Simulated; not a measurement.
Task: All-electron atom: the lawrencium ion Lr81+ in [Ar] 3d4 (the NIST ground configuration). Method: non-relativistic Kohn-Sham, PBE, spin-polarised, spherical densities, point nucleus; open shells are filled with parallel spins first (spin-orbit coupling, left out, can overturn this in heavy ions); relativity is left out, which matters for an element this heavy; computed with a radial shooting solver on a logarithmic mesh with Libxc functionals. Some entries of the table are withheld. Estimate them.

orbital  occ.  eigenvalue (hartree)  <r^2> (bohr^2)  <1/r> (bohr^-1)
1s up       1             -4915.895       0.0002873            102.4
1s down     1             -4915.876       0.0002873            102.4
2s up       1             -1069.655        0.004315            24.57
2s down     1             -1068.307        0.004309            24.59
2p up       3             -1047.836        0.003156            24.58
2p down     3             -1046.873        0.003150            24.60
3s up       1             -431.1805         0.02340            10.30
3s down     1             -430.1342         0.02346            10.28
3p up       3             -421.8942         0.02099            10.26
3p down     3             -420.7077         0.02106            10.24
3d up       4             -406.4079             (1)            10.17
3d down     0             -404.7644             (2)            10.15

Result: 
(1) 3d up <r^2> (bohr^2): 0.01538
(2) 3d down <r^2> (bohr^2): 0.01544

The run behind this needed 0.09 s (wall time) on one thread (processor not recorded).
